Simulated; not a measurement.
Relaxation of C₄H₂Na₂⁺, that is (NaCCH)2 ring with one electron fewer with UKS r2SCAN-D4/def2-SVP.

```sh
$ dft run in.yaml --threads 4 --pin off --events-out ev --progress --plain --max-ram 3916MiB
```

```yaml
crystal:
  periodic: [false, false, false]
  atoms:
    - {symbol: Na, position_ang: [0.773664, -1.072655, -0.769698]}
    - {symbol: C, position_ang: [1.581049, 0.518444, 0.818062]}
    - {symbol: C, position_ang: [1.835100, 1.398847, 1.658518]}
    - {symbol: Na, position_ang: [-0.771471, 1.081151, 0.760043]}
    - {symbol: C, position_ang: [-1.579680, -0.513029, -0.824220]}
    - {symbol: C, position_ang: [-1.835899, -1.401979, -1.654965]}
    - {symbol: H, position_ang: [2.164763, 2.128104, 2.383085]}
    - {symbol: H, position_ang: [-2.167537, -2.138894, -2.370826]}
basis:
  gaussian: {orbitals: def2-SVP}
total_charge: 1
magnetization: {spin_polarized: true, initial_magnetization: 1}
hamiltonian: {xc: r2scan, dispersion: d4}
scf: {omitted_lower_state_checks: [starts]}
output: {orbitals: {seedname: orbitals}}
relax: {f_tol: 0.02, max_steps: 100}
```

It took 86 s on 4 threads of Intel Xeon on a shared host.

Positions (Å) and forces (eV/Å) at steps 1, 2, 3, 4, 5, 6, 7, 8, 10, 11, 12 of 12:

```xyz
8
step=1 energy=-12991.3517 eV
Na    0.774   -1.073   -0.770    0.477   -0.340   -0.189
C     1.581    0.518    0.818   -0.399   -1.003   -0.981
C     1.835    1.399    1.659    0.560    1.011    1.026
Na   -0.771    1.081    0.760   -0.477    0.342    0.187
C    -1.580   -0.513   -0.824    0.401    1.010    0.972
C    -1.836   -1.402   -1.655   -0.562   -1.019   -1.017
H     2.165    2.128    2.383    0.065    0.090    0.096
H    -2.168   -2.139   -2.371   -0.066   -0.092   -0.094
8
step=2 energy=-12991.5264 eV
Na    0.927   -1.177   -0.826    0.144    0.033    0.061
C     1.486    0.549    0.822    0.072    0.166    0.167
C     1.841    1.415    1.674    0.097   -0.132   -0.095
Na   -0.925    1.186    0.816   -0.143   -0.031   -0.063
C    -1.485   -0.543   -0.829   -0.073   -0.171   -0.162
C    -1.842   -1.418   -1.670   -0.097    0.134    0.093
H     2.249    2.117    2.394   -0.036   -0.046   -0.050
H    -2.252   -2.129   -2.381    0.036    0.047    0.049
8
step=3 energy=-12991.5501 eV
Na    0.987   -1.149   -0.787    0.012    0.038    0.035
C     1.495    0.587    0.860    0.003    0.237    0.210
C     1.888    1.441    1.707    0.038   -0.197   -0.164
Na   -0.984    1.157    0.777   -0.012   -0.037   -0.036
C    -1.494   -0.584   -0.864   -0.003   -0.239   -0.209
C    -1.889   -1.444   -1.704   -0.038    0.197    0.164
H     2.326    2.131    2.422   -0.051   -0.036   -0.045
H    -2.328   -2.140   -2.411    0.051    0.037    0.043
8
step=4 energy=-12991.5639 eV
Na    1.033   -1.109   -0.740   -0.041    0.012    0.002
C     1.470    0.638    0.901   -0.005    0.228    0.198
C     1.929    1.466    1.739    0.028   -0.181   -0.151
Na   -1.031    1.117    0.731    0.040   -0.013   -0.001
C    -1.469   -0.636   -0.903    0.006   -0.227   -0.199
C    -1.930   -1.469   -1.736   -0.029    0.180    0.153
H     2.412    2.135    2.443   -0.063   -0.021   -0.034
H    -2.413   -2.142   -2.435    0.064    0.022    0.033
8
step=5 energy=-12991.5740 eV
Na    1.059   -1.059   -0.690   -0.026   -0.011   -0.017
C     1.436    0.708    0.952    0.070    0.291    0.276
C     1.976    1.499    1.779   -0.041   -0.240   -0.223
Na   -1.058    1.066    0.681    0.027    0.012    0.016
C    -1.435   -0.705   -0.957   -0.071   -0.295   -0.272
C    -1.977   -1.502   -1.776    0.042    0.243    0.220
H     2.511    2.141    2.472   -0.080   -0.035   -0.050
H    -2.513   -2.149   -2.463    0.080    0.035    0.049
8
step=6 energy=-12991.5859 eV
Na    1.107   -1.013   -0.639    0.024    0.004    0.010
C     1.334    0.798    1.009   -0.120   -0.144   -0.157
C     2.005    1.510    1.796    0.102    0.093    0.108
Na   -1.105    1.021    0.630   -0.024   -0.005   -0.009
C    -1.333   -0.796   -1.011    0.121    0.147    0.154
C    -2.006   -1.513   -1.792   -0.103   -0.095   -0.105
H     2.604    2.109    2.465    0.067    0.068    0.075
H    -2.605   -2.117   -2.457   -0.067   -0.068   -0.075
8
step=7 energy=-12991.5906 eV
Na    1.142   -0.985   -0.604   -0.008    0.009    0.005
C     1.306    0.846    1.042   -0.009   -0.001    0.000
C     2.032    1.526    1.815    0.004    0.012    0.009
Na   -1.141    0.991    0.597    0.008   -0.008   -0.006
C    -1.305   -0.842   -1.047    0.008   -0.002    0.004
C    -2.032   -1.528   -1.812   -0.003   -0.010   -0.012
H     2.664    2.105    2.476    0.001   -0.009   -0.007
H    -2.666   -2.112   -2.467   -0.002    0.008    0.008
8
step=8 energy=-12991.5832 eV rejected
Na    1.167   -0.929   -0.554    0.036   -0.029   -0.009
C     1.253    0.915    1.101    0.430    0.323    0.367
C     2.065    1.546    1.842   -0.429   -0.292   -0.346
Na   -1.164    0.939    0.542   -0.038    0.021    0.018
C    -1.255   -0.921   -1.095   -0.426   -0.307   -0.385
C    -2.066   -1.550   -1.838    0.427    0.282    0.358
H     2.751    2.094    2.480   -0.039   -0.057   -0.061
H    -2.751   -2.095   -2.479    0.039    0.059    0.058
8
step=10 energy=-12991.5916 eV
Na    1.165   -0.952   -0.571    0.013   -0.010   -0.002
C     1.263    0.889    1.076    0.100    0.089    0.094
C     2.043    1.536    1.827   -0.088   -0.073   -0.080
Na   -1.163    0.959    0.563   -0.014    0.006    0.006
C    -1.264   -0.891   -1.074   -0.098   -0.082   -0.102
C    -2.044   -1.538   -1.824    0.086    0.068    0.085
H     2.717    2.089    2.470   -0.018   -0.018   -0.022
H    -2.718   -2.092   -2.466    0.018    0.019    0.020
8
step=11 energy=-12991.5919 eV
Na    1.176   -0.957   -0.567   -0.001    0.005    0.000
C     1.253    0.895    1.072    0.085    0.068    0.089
C     2.039    1.534    1.822   -0.067   -0.052   -0.068
Na   -1.176    0.958    0.565    0.002   -0.001   -0.004
C    -1.251   -0.889   -1.078   -0.087   -0.077   -0.079
C    -2.039   -1.535   -1.821    0.069    0.059    0.060
H     2.718    2.080    2.465   -0.017   -0.017   -0.017
H    -2.720   -2.086   -2.458    0.017    0.015    0.019
8
step=12 energy=-12991.5923 eV
Na    1.182   -0.949   -0.560   -0.001    0.002    0.002
C     1.243    0.904    1.081   -0.008   -0.004   -0.005
C     2.040    1.535    1.823   -0.003   -0.003   -0.003
Na   -1.182    0.952    0.556    0.001   -0.002   -0.002
C    -1.242   -0.902   -1.083    0.008    0.004    0.005
C    -2.041   -1.536   -1.822    0.003    0.003    0.003
H     2.728    2.075    2.461    0.008    0.005    0.006
H    -2.729   -2.079   -2.456   -0.008   -0.005   -0.007
```

The gap within one spin of the relaxed charge 1 doublet nearly closes, so an electron or hole may be smeared out by delocalisation error.
